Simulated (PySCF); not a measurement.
# Frontier levels across methods

Compound: C3H5ClGe.
Z-matrix (Å and degrees, PBE0-D3(BJ)/def2-SVP geometry), rows numbered from 1:
```
Cl
Ge  1  2.1695
C   2  1.9343  1  117.16
C   3  1.3490  2   90.93  1  -113.62
C   4  1.5153  3  110.52  2     3.41
H   2  1.5375  1  105.76  3   138.59
H   3  1.0917  2  141.08  1    68.66
H   4  1.0998  3  125.93  2  -176.59
H   5  1.1016  2  118.23  1  -128.99
H   5  1.1014  2  114.61  1     1.27
```

Basis pcSseg-2 throughout (PySCF), one geometry. Isolated species at its PBE0-D3(BJ)/def2-SVP geometry, gas phase. The calculation is non-relativistic, for germanium too.

Q: How do the orbital energies, the gap and the dipole change with the method?

A: 
```
   method                    kind  HOMO (eV)  LUMO (eV)  gap (eV)  μ (D)  SCF cycles
     BLYP                     GGA      -6.71      -1.52      5.19   2.44          14
    B97-D                     GGA      -6.82      -1.55      5.26   2.49          14
     OPBE                     GGA      -6.88      -1.54      5.34   2.45          14
      PBE                     GGA      -6.88      -1.66      5.22   2.45          14
      KT2                     GGA      -6.89      -1.66      5.24   2.45          14
      KT3                     GGA      -6.90      -1.60      5.30   2.42          14
     BP86                     GGA      -6.97      -1.74      5.23   2.48          15
      LDA                     LDA      -7.03      -1.90      5.13   2.51          14
    B97-2           global hybrid      -7.75      -0.70      7.05   2.53          12
    B3LYP           global hybrid      -7.77      -0.89      6.88   2.50          12
     PBE0           global hybrid      -8.00      -0.66      7.34   2.52          12
 mPW1PW91           global hybrid      -8.02      -0.67      7.35   2.52          12
BHandHLYP           global hybrid      -8.93       0.42      9.35   2.56          11
CAM-B3LYP  range-separated hybrid      -9.30       0.46      9.76   2.54          11
  wB97X-D  range-separated hybrid      -9.82       1.16     10.98   2.54          12
       HF            Hartree–Fock     -10.35       2.68     13.03   2.62          11
  LC-wPBE  range-separated hybrid     -10.70       1.62     12.32   2.57          13
```

The HOMO spans 3.99 eV, from BLYP down to LC-wPBE, and the gap runs from 5.13 eV (LDA) to 13.03 eV (HF). Over the methods BLYP (0 %), B97-D (0 %), OPBE (0 %), PBE (0 %), KT2 (0 %), KT3 (0 %), BP86 (0 %), LDA (0 %), B97-2 (21 %), B3LYP (20 %), PBE0 (25 %), mPW1PW91 (25 %), BHandHLYP (50 %), HF (100 %), a straight line through the gap against the share of exact exchange rises by 0.79 eV for each 10 % (correlation coefficient 0.999). The dipole ranges from 2.42 D (KT3) to 2.62 D (HF). This basis has no diffuse functions.

Cost: 17 timed runs behind this (inputs of 10 atoms) needed 46 s to 1.8 min of wall time each (median 68 s), on one thread of Arm Neoverse V1. Of these: B3LYP/pcSseg-2 NMR shielding, 46 s; mPW1PW91/pcSseg-2 NMR shielding, 50 s; BLYP/pcSseg-2 NMR shielding, 65 s; OPBE/pcSseg-2 NMR shielding, 70 s; B97-D/pcSseg-2 NMR shielding, 75 s; LC-wPBE/pcSseg-2 NMR shielding, 1.8 min. The times give a sense of scale, and aren't a controlled comparison. The hosts were shared with other jobs.
